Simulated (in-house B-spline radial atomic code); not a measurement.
Ionisation energies with and without relativity, with size and susceptibility from the Dirac run. Dirac energy differences include first-order Breit, QED and recoil terms. NIST's values go from ground level to ground level; the uncertainty of those that are theory runs from under 0.1 % in few-electron ions to several per cent in heavy many-electron ones. Computed with an all-electron radial atomic-structure program (B-spline basis): non-relativistic Hartree-Fock and Dirac-Hartree-Fock, averages of the configuration (point nuclei without relativity, finite nuclei with it).

For ions that NIST doesn't list, the configuration is carried over from the isoelectronic series.

```json
{"ion": "F3+", "configuration": "[He] 2s2 2p2", "configuration after": "[He] 2s2 2p1", "ionisation non-relativistic (eV)": "85.18", "ionisation Dirac Breit and QED (eV)": "85.17", "tabulated value (eV)": "87.175", "radius at density 0.001 (bohr)": "2.236", "diamagnetic susceptibility (10⁻⁶ cm³/mol)": "-2.8289"}
{"ion": "Cl3+", "configuration": "[Ne] 3s2 3p2", "configuration after": "[Ne] 3s2 3p1", "ionisation non-relativistic (eV)": "51.45", "ionisation Dirac Breit and QED (eV)": "51.44", "tabulated value (eV)": "53.24", "radius at density 0.001 (bohr)": "3.059", "diamagnetic susceptibility (10⁻⁶ cm³/mol)": "-9.1835"}
{"ion": "Br3+", "configuration": "[Ar] 3d10 4s2 4p2", "configuration after": "[Ar] 3d10 4s2 4p1", "ionisation non-relativistic (eV)": "45.21", "ionisation Dirac Breit and QED (eV)": "45.30", "tabulated value (eV)": "47.782", "radius at density 0.001 (bohr)": "3.309", "diamagnetic susceptibility (10⁻⁶ cm³/mol)": "-15.952"}
{"ion": "I3+", "configuration": "[Kr] 4d10 5s2 5p2", "configuration after": "[Kr] 4d10 5s2 5p1", "ionisation non-relativistic (eV)": "?", "ionisation Dirac Breit and QED (eV)": "?", "tabulated value (eV)": "?", "radius at density 0.001 (bohr)": "?", "diamagnetic susceptibility (10⁻⁶ cm³/mol)": "?"}
{"ion": "At3+", "configuration": "[Xe] 4f14 5d10 6s2 6p2", "configuration after": "[Xe] 4f14 5d10 6s2 6p1", "ionisation non-relativistic (eV)": "?", "ionisation Dirac Breit and QED (eV)": "?", "tabulated value (eV)": "?", "radius at density 0.001 (bohr)": "?", "diamagnetic susceptibility (10⁻⁶ cm³/mol)": "?"}
{"ion": "Ts3+", "configuration": "[Rn] 5f14 6d10 7s2 7p2", "configuration after": "[Rn] 5f14 6d10 7s2 7p1", "ionisation non-relativistic (eV)": "32.54", "ionisation Dirac Breit and QED (eV)": "35.13", "tabulated value (eV)": "-", "radius at density 0.001 (bohr)": "3.93", "diamagnetic susceptibility (10⁻⁶ cm³/mol)": "-50.163"}
```

Problem. Fill in the row of I3+.

Solution. ionisation non-relativistic (eV): 38.47; ionisation Dirac Breit and QED (eV): 38.73; tabulated value (eV): 40.357; radius at density 0.001 (bohr): 3.682; diamagnetic susceptibility (10⁻⁶ cm³/mol): -27.873.

Problem. Fill in the row of At3+.

Solution. ionisation non-relativistic (eV): 35.74; ionisation Dirac Breit and QED (eV): 36.67; tabulated value (eV): 39.65; radius at density 0.001 (bohr): 3.791; diamagnetic susceptibility (10⁻⁶ cm³/mol): -37.221.

Time and hardware: 24 timed runs behind this took 0.02 to 1.9 s of wall time each (median 0.46 s), on one thread (processor not recorded).
